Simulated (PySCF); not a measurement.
Isomers of C4H14BN, mass 87.122 u with the commonest isotopes. Method used: PBE0-D3(BJ)/def2-SVP geometry optimisation, gas phase in PySCF 2.14.0. One conformer each, none proved a minimum here; rigid rotors.

Question: Order these by rotational constant B, smallest first.
A. `[H]B([H])([H])<-N(C)(C)CC` (B(NMe2Et)H3)
B. `[BH3-:1][N@H+:2]([CH3:3])[CH2:4][CH2:5][CH3:6]` with B1–N2–C4–C5 -169°, N2–C4–C5–C6 175°
C. `[CH3:1][CH2:2][B@@H-:3]([CH3:4])[NH2+:5][CH3:6]` with C1–C2–B3–C4 -179°, C2–B3–N5–C6 172°
D. `[BH3-:1][N@H+:2]([CH3:3])[CH:4]([CH3:5])[CH3:6]` with B1–N2–C4–C5 73°

Answer: B (1746 MHz), C (2216 MHz), D (2572 MHz), A (2635 MHz).

Question: Order these by dipole moment, smallest first.
A. `[CH3:1][CH2:2][B@@H-:3]([CH3:4])[NH2+:5][CH3:6]` with C1–C2–B3–C4 -179°, C2–B3–N5–C6 172°
B. `[BH3-:1][N@H+:2]([CH3:3])[CH2:4][CH2:5][CH3:6]` with B1–N2–C4–C5 -169°, N2–C4–C5–C6 175°
C. `[H]B([H])([H])<-N(C)(C)CC` (B(NMe2Et)H3)
D. `[BH3-:1][N@H+:2]([CH3:3])[CH:4]([CH3:5])[CH3:6]` with B1–N2–C4–C5 73°

Answer: A (4.71 D), C (5.01 D), D (5.44 D), B (5.68 D).

Question: Order these by out-of-plane moment Σ m c² = (Ia + Ib − Ic)/2, smallest first.
A. `[H]B([H])([H])<-N(C)(C)CC` (B(NMe2Et)H3)
B. `[BH3-:1][N@H+:2]([CH3:3])[CH2:4][CH2:5][CH3:6]` with B1–N2–C4–C5 -169°, N2–C4–C5–C6 175°
C. `[CH3:1][CH2:2][B@@H-:3]([CH3:4])[NH2+:5][CH3:6]` with C1–C2–B3–C4 -179°, C2–B3–N5–C6 172°
D. `[BH3-:1][N@H+:2]([CH3:3])[CH:4]([CH3:5])[CH3:6]` with B1–N2–C4–C5 73°

Answer: B (14.36 u·Å²), C (14.97 u·Å²), D (47.18 u·Å²), A (55.37 u·Å²).

| SMILES | point group | Ia (u·Å²) | Ib (u·Å²) | Ic (u·Å²) | κ | μa (D) | μb (D) | μc (D) |
| --- | --- | --- | --- | --- | --- | --- | --- | --- |
| [BH3-][N@H+](C)CCC | C1 | 75.12 | 289.42 | 335.83 | -0.91 | 4.28 | 3.61 | 0.92 |
| CC[B@@H-](C)[NH2+]C | C1 | 121.35 | 228.07 | 319.48 | -0.51 | 2.54 | 3.46 | 1.94 |
| [H]B([H])([H])<-N(C)(C)CC | C1 | 115.08 | 191.82 | 196.16 | -0.94 | 0.61 | 4.94 | 0.58 |
| [BH3-][N@H+](C)C(C)C | C1 | 117.33 | 196.52 | 219.49 | -0.73 | 4.31 | 3.12 | 1.13 |

Cost: 4 timed runs behind this (PBE0-D3(BJ)/def2-SVP geometry optimisation; inputs of 20 atoms) took 49 s to 4.6 min of wall time each, on one thread of various AMD EPYC and Arm Neoverse processors. The hosts were shared with other jobs, which can slow a run.
